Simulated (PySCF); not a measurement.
The PySCF input:
```python
from pyscf import gto, scf, dft

mol = gto.M(
    atom='''
B     0.002713    0.144076    0.007331
H    -1.049928   -0.341529    0.000979
H     1.036363   -0.378852   -0.037633
''',
    basis='3-21g',
    charge=0,
    spin=1,
    verbose=3,
)

mf = dft.UKS(mol)
mf.xc = 'b3lyp'
mf.kernel()
```

Problem. Give the nuclear repulsion energy at the level B3LYP/3-21G (PySCF).

Solution. 4.8183 Eh

Problem. What is the computed number of basis functions (B3LYP/3-21G)?

Solution. 13

The nuclear repulsion energy follows from the nuclear charges and the geometry alone, and the number of basis functions from the elements and the basis set. Neither depends on the functional or on the SCF state.
